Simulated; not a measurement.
Species: the technetium ion Tc2+. Configuration: [Kr] 4d5. All-electron calculation, scalar-relativistic Kohn-Sham, PBE, spin-polarised, spherical densities, finite nucleus; open shells are filled with parallel spins first (spin-orbit coupling, left out, can overturn this in heavy ions); Fermi nuclear charge, rms radius 4.4112 fm. Program: a radial shooting solver on a logarithmic mesh with Libxc functionals.

Radial electron density D(r) = 4 pi r^2 rho(r):

r (bohr)  D(r) (e/bohr)  spin D(r)
0.003012          6.167  -0.000259
0.003954          9.531  -0.000399
0.005149          14.20  -0.000592
0.006758          20.72  -0.000861
0.008871          28.97   -0.00120
0.01164           38.33   -0.00159
0.01516           46.99   -0.00198
0.0199            53.14   -0.00237
0.02612           54.29   -0.00279
0.03401           50.76   -0.00327
0.04464           46.58   -0.00305
0.0586            48.60    0.00264
0.07692           58.71     0.0296
0.1002            67.38      0.108
0.1315            62.74      0.282
0.1726            48.10      0.547
0.2247            43.18      0.764
0.2949            50.80      0.707
0.3871            48.43      0.291
0.5081            29.11    -0.0198
0.6617            14.47      0.514
0.8685            12.55       2.05
1.14              12.04       3.41
1.484             7.622       3.33
1.948             3.199       2.07
2.557            0.9771      0.827
3.357            0.2099      0.201
4.371           0.02803     0.0278
5.737          0.001523    0.00152

D(r) has 4 maxima, at r = 0.0241, 0.107, 0.330, 0.979 bohr, and minima at 0.0484, 0.212, 0.795 bohr, inside which lie 2.03, 11.10, 29.21 electrons.

Time and hardware: the calculation behind this needed 0.14 s on one thread (processor not recorded).
